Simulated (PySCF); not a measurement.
C₆H₄BrNO₂.
SMILES: `O=[N+]([O-])c1ccccc1Br`

Level of theory: PBE0-D3(BJ)/def2-SVP geometry optimisation, gas phase in PySCF.

Take the most abundant isotopes and a rigid rotor. 

Problem. What are A, B and C (MHz)?

Solution. Ia = 399.93, Ib = 554.12, Ic = 927.42 u·Å²; 505379 MHz·u·Å²/I gives A = 1264, B = 912.0, C = 544.9 MHz.

Problem. What kind of rotor is it?

Solution. An asymmetric top; Ray's κ = 0.022.

Problem. Is it planar, by Δ = Ic − Ia − Ib?

Solution. Not planar: Δ = Ic − Ia − Ib = -26.63 u·Å². For a rigid frame Δ = −2 Σ m c², so Σ m c² = 13.32 u·Å² lies off the ab plane: 0.01 from hydrogen and 13.30 from heavier atoms. The atom farthest from that plane is 0.69 Å away.

Problem. Give the other two planar moments, Paa and Pbb, and the rms extents of the mass along the axes.

Solution. Paa = Σ m a² = (Ib + Ic − Ia)/2 = 540.80 and Pbb = Σ m b² = (Ia + Ic − Ib)/2 = 386.62 u·Å². With the mass M = 200.94 u, the rms extents √(P/M) along a, b and c are 1.64, 1.39, 0.26 Å.

Problem. Give the coordinates in the principal-axis frame, origin at the centre of mass.

Solution. The sense of each axis is arbitrary; atoms in the order of the calculation.
```csv
atom,mass (u),a (Å),b (Å),c (Å)
O1,15.995,0.230,-2.149,0.691
N2,14.003,-0.727,-1.790,0.048
O3,15.995,-1.479,-2.515,-0.565
C4,12.000,-1.038,-0.355,0.031
C5,12.000,-2.391,-0.018,0.030
C6,12.000,-2.779,1.314,0.059
C7,12.000,-1.804,2.311,0.062
C8,12.000,-0.454,1.976,0.033
C9,12.000,-0.051,0.638,0.024
Br10,78.918,1.789,0.283,-0.072
H11,1.008,-3.120,-0.829,0.007
H12,1.008,-3.839,1.573,0.075
H13,1.008,-2.093,3.365,0.078
H14,1.008,0.310,2.754,0.012
```

Problem. List the rotational levels J(Ka,Kc) to J = 4 (cm⁻¹).

Solution. Above 0(0,0):
J = 1: 1(0,1) 0.0486, 1(1,1) 0.0603, 1(1,0) 0.0726
J = 2: 2(0,2) 0.1400, 2(1,2) 0.1453, 2(1,1) 0.1820, 2(2,1) 0.2172, 2(2,0) 0.2230
J = 3: 3(0,3) 0.2679, 3(1,3) 0.2696, 3(1,2) 0.3411, 3(2,2) 0.3630, 3(2,1) 0.3867, 3(3,1) 0.4553, 3(3,0) 0.4573
J = 4: 4(0,4) 0.4312, 4(1,4) 0.4316, 4(1,3) 0.5424, 4(2,3) 0.5526, 4(2,2) 0.6069, 4(3,2) 0.6576, 4(3,1) 0.6693, 4(4,1) 0.7764, 4(4,0) 0.7770
Those of J = 1 are B + C, A + C and A + B.

Problem. Which lines would a microwave search look for?

Solution. The dipole components are |μa| = 1.85 D, |μb| = 4.17 D, |μc| = 0.04 D. The squared components, which scale the intensities, stand as 0.20 : 1.00 : 0.00 (a : b : c). Some lines, for components of 0.1 D or more:

```csv
type,branch,"J(Ka,Kc)",MHz,lower level (cm⁻¹)
a,Q,"1(1,0) ← 1(1,1)",367,0.060
b,Q,"1(1,0) ← 1(0,1)",719,0.049
a,Q,"2(1,1) ← 2(1,2)",1101,0.145
b,Q,"2(2,0) ← 2(1,1)",1229,0.182
b,Q,"2(1,1) ← 2(0,2)",1260,0.140
a,R,"1(0,1) ← 0(0,0)",1457,0.000
b,R,"1(1,1) ← 0(0,0)",1809,0.000
b,Q,"2(2,1) ← 2(1,2)",2156,0.145
b,R,"2(0,2) ← 1(1,1)",2388,0.060
a,R,"2(1,2) ← 1(1,1)",2547,0.060
a,R,"2(0,2) ← 1(0,1)",2739,0.049
b,R,"2(1,2) ← 1(0,1)",2898,0.049
a,R,"2(1,1) ← 1(1,0)",3281,0.073
b,R,"2(2,1) ← 1(1,0)",4336,0.073
b,R,"2(2,0) ← 1(1,1)",4878,0.060
```

Problem. Estimate the classical rotational partition function at 50 K, 200 K and 500 K.

Solution. Point group C1, symmetry number σ = 1; q = (√π/σ)·√((kT/h)³/(ABC)), k/h = 20836.6 MHz/K: 75200 at 50 K, 602000 at 200 K, 2380000 at 500 K.

No frequency check. No vibrational averaging or centrifugal distortion is included, and the geometry carries the error of its method. Quadrupole hyperfine structure (14N, 79Br) is left out.

On an Arm Neoverse V1 with one thread (shared host), this took 4.8 min wall and 0.83 GiB of memory at its peak. These figures are those of the optimisation.

The values belong to the conformer `[O:1]=[N+:2]([O-:3])[c:4]1[cH:5][cH:6][cH:7][cH:8][c:9]1[Br:10]`: O1–N2–C4–C5 -143°.
